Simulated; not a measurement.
A structure relaxed at r2SCAN-D4/def2-SVP, charge 0, quartet:

```xyz
37

C    -0.393   -1.782   -0.900
C    -1.668   -2.376   -1.441
C     0.376   -2.551    0.017
C     1.558   -2.098    0.604
C     2.351   -3.057    1.497
C    -1.250    2.344   -0.734
C    -1.967    3.281   -1.675
C    -2.007    1.659    0.253
C    -1.448    0.786    1.192
C    -2.390    0.064    2.163
Co    1.090    0.648   -0.191
F     3.546   -3.325    0.941
F     1.734   -4.231    1.709
F     2.583   -2.498    2.695
F    -2.448   -1.244    1.837
F    -3.648    0.535    2.145
F    -1.942    0.147    3.421
N     2.278    0.980   -1.945
N     2.373    1.715    1.167
O    -0.101   -0.612   -1.279
O     2.118   -0.968    0.488
O    -0.003    2.221   -0.903
O    -0.239    0.458    1.346
H     1.853    1.800   -2.384
H     2.095    0.187   -2.563
H     3.289    1.117   -1.923
H     3.009    2.470    0.907
H     2.929    0.960    1.576
H     1.773    2.069    1.914
H    -1.878   -1.966   -2.439
H    -2.490   -2.070   -0.771
H    -1.649   -3.475   -1.469
H     0.038   -3.559    0.257
H    -2.021    2.805   -2.670
H    -1.381    4.205   -1.793
H    -2.988    3.523   -1.348
H    -3.082    1.837    0.295
```

Q: Give its formula, name or SMILES.

A: cis-Co(NH3)2(tfac)2 (C10H14CoF6N2O4).

Q: Summarise the bond lengths by kind (pairs closer than 1.2 times the sum of covalent radii, bridged metal pairs left out).

A: 8 × C–C 1.39 to 1.53 Å; 6 × C–F 1.34 to 1.35 Å; 4 × Co–O 2.03 to 2.05 Å; 4 × C–O 1.26 to 1.27 Å; 2 × Co–N 2.15 Å; 8 × C–H 1.09 to 1.10 Å; 6 × H–N 1.02 Å. The metal has 6 neighbours: N 2.15 Å, N 2.15 Å, O 2.05 Å, O 2.03 Å, O 2.04 Å, O 2.04 Å.

Single mean-field runs in def2-SVP are fitted with def2-universal-jkfit. Another isomer (quartet) lies 0.03 eV lower at PBE0-D4/def2-TZVP; other spin states weren't run for this one.

The r2SCAN-D4/def2-SVP relaxation behind this (37 atoms in its input) took 2.7 min on one NVIDIA H100 GPU, with 2 threads of AMD EPYC 7R13. The command was `dft run in.yaml --threads 2 --pin off --events-out ev --progress --plain --max-ram 22528MiB --backend cuda --devices 0, --max-vram 18GiB`. The host and GPU were shared with other jobs. The program was a development build.
